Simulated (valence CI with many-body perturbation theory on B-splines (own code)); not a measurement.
Energy levels of Cn⁸⁺

Calculated by valence CI with perturbative core correlation (CI+MBPT): four valence electrons over a frozen Dirac-Fock core [Rn] 5f14, a basis of 9 s, 9 p, 10 d, 8 f, 5 g, 3 h, 1 i functions for each j, with the one-electron correlation potential Σ1, the two-electron term Σ2, the three-electron term Σ3, Breit, model QED; selected CI, second order for the rest, scaled by the run's own slope (own B-spline code, finite nucleus).

No measured spectrum was set against this ion. As an estimate, terms of the open shell hold to 2 to 4 % of their energy, and close levels can change places; different configurations can be misplaced against each other by 1,000 to 8,000 cm⁻¹. Core correlation moves these levels by up to 15000 cm⁻¹, and in measured spectra 5 to 20 % of such shifts remained as error; rates that hang on mixing are uncertain with them. The start configuration was taken from a lighter ion of the sequence.

Levels 1 to 45 of 64, with energies above the lowest level, (6d3/2^4) J=0. "Leading %" is the weight of the configuration and term that name the level; weights of strongly mixed levels are sums over their largest components and can fall short. In the jj column 3d3/2^4 stands for four electrons in 3d with j = 3/2. Lifetimes count E1, E2, E3, M1 and M2 decay at the calculated energies, and are blank where another channel may lead or the interval is too uncertain; long ones can be off by a factor of two.

```tsv
No.	Configuration	Term	J	E (cm⁻¹)	Leading %	g	Lifetime	Leading jj
1	6d4	3P	0	0.0	57			6d3/2^4 (96 %)
2	6d4	5D	1	28424	63	1.500	1.58 ms	6d3/2^3 6d5/2 (96 %)
3	6d4	5D	2	40303	51	1.280	24.0 ms	6d3/2^3 6d5/2 (82 %)
4	6d4	3F	4	41340	29	1.095		6d3/2^3 6d5/2 (96 %)
5	6d4	5D	3	44505	30	1.186	598 ms	6d3/2^3 6d5/2 (86 %)
6	6d4	5D	0	66306	63		473 μs	6d3/2^2 6d5/2^2 (94 %)
7	6d4	5D	2	67798	38	1.170	773 μs	6d3/2^2 6d5/2^2 (86 %)
8	6d4	3H	4	69408	40	1.156	1.52 ms	6d3/2^2 6d5/2^2 (94 %)
9	6d4	5D	3	70691	45	1.132	1.41 ms	6d3/2^2 6d5/2^2 (85 %)
10	6d4	3H	5	75683	68	1.085	2.61 ms	6d3/2^2 6d5/2^2 (99 %)
11	6d4	3P	1	76453	46	1.166	1.23 ms	6d3/2^2 6d5/2^2 (89 %)
12	6d4	3H	6	79325	51	1.085	1.21 s	6d3/2^2 6d5/2^2 (98 %)
13	6d4	3D	2	82171	34	1.133	4.28 ms	6d3/2^2 6d5/2^2 (91 %)
14	6d4	3F	3	82364	44	1.106	1.82 ms	6d3/2^2 6d5/2^2 (92 %)
15	6d4	3G	4	83198	57	1.034	5.74 ms	6d3/2^2 6d5/2^2 (96 %)
16	6d4	3F	2	93851	47	0.991	753 μs	6d3/2^2 6d5/2^2 (88 %)
17	6d4	3F	4	97997	59	1.226	1.75 ms	6d3/2^2 6d5/2^2 (77 %)
18	6d4	3P	2	107430	41	1.217	3.56 ms	6d3/2^2 6d5/2^2 (78 %)
19	6d4	3F	3	108570	44	1.163	477 μs	6d3/2 6d5/2^3 (93 %)
20	6d4	1G	4	109350	31	1.127	597 μs	6d3/2 6d5/2^3 (76 %)
21	6d4	3D	1	112530	55	0.855	392 μs	6d3/2 6d5/2^3 (86 %)
22	6d4	3G	5	114390	67	1.148	1.02 ms	6d3/2 6d5/2^3 (98 %)
23	6d4	3P	0	116000	57		829 μs	6d3/2 6d5/2^3 (49 %)
24	6d4	1I	6	116310	51	1.080	1.11 ms	6d3/2 6d5/2^3 (98 %)
25	6d3.7s	5F	1	119740	60	0.279	639 μs	6d3/2^3 7s (81 %)
26	6d4	3F	2	120330	53	1.021	558 μs	6d3/2 6d5/2^3 (81 %)
27	6d4	1F	3	122900	39	1.090	798 μs	6d3/2 6d5/2^3 (94 %)
28	6d3.7s	5F	2	125820	42	1.091	285 μs	6d3/2^3 7s (80 %)
29	6d4	3P	1	134250	86	1.439	580 μs	6d3/2 6d5/2^3 (92 %)
30	6d4	1S	0	135180	72		1.23 ms	6d3/2^2 6d5/2^2 (44 %)
31	6d4	3F	3	135320	67	1.070	881 μs	6d3/2 6d5/2^3 (96 %)
32	6d4	1G	4	137040	66	1.049	641 μs	6d3/2 6d5/2^3 (90 %)
33	6d4	1D	2	139390	59	1.126	731 μs	6d3/2 6d5/2^3 (67 %)
34	6d3.7s	5F	3	149550	79	1.233	277 μs	6d3/2^2 6d5/2 7s (92 %)
35	6d3.7s	5F	2	152600	41	1.295	228 μs	6d3/2^2 6d5/2 7s (85 %)
36	6d4	3F	4	154270	47	1.162	334 μs	6d5/2^4 (90 %)
37	6d3.7s	5P	1	157310	56	1.910	243 μs	6d3/2^2 6d5/2 7s (93 %)
38	6d3.7s	5F	4	159260	47	1.193	299 μs	6d3/2^2 6d5/2 7s (83 %)
39	6d3.7s	3G	5	162810	42	1.190	221 μs	6d3/2^2 6d5/2 7s (90 %)
40	6d4	1D	2	162880	28	1.085	214 μs	6d5/2^4 (53 %)
41	6d3.7s	3F	2	165900	35	1.004	153 μs	6d3/2^2 6d5/2 7s (59 %)
42	6d3.7s	3G	3	168740	56	0.911	194 μs	6d3/2^2 6d5/2 7s (92 %)
43	6d3.7s	3H	4	169830	48	0.960	195 μs	6d3/2^2 6d5/2 7s (91 %)
44	6d3.7s	1P	1	170770	34	1.075	137 μs	6d3/2^2 6d5/2 7s (80 %)
45	6d3.7s	3P	0	173230	93		171 μs	6d3/2^2 6d5/2 7s (88 %)
```

The ionisation energy to 6d3 4F_3/2 of the next ion comes out as 120.39 eV. All 64 levels together are meant to be complete up to 222780 cm⁻¹.

Cost: the calculation behind this took 5.7 min on one thread of Intel Xeon at 2.3 GHz. The host was shared with other jobs, which can slow a run.
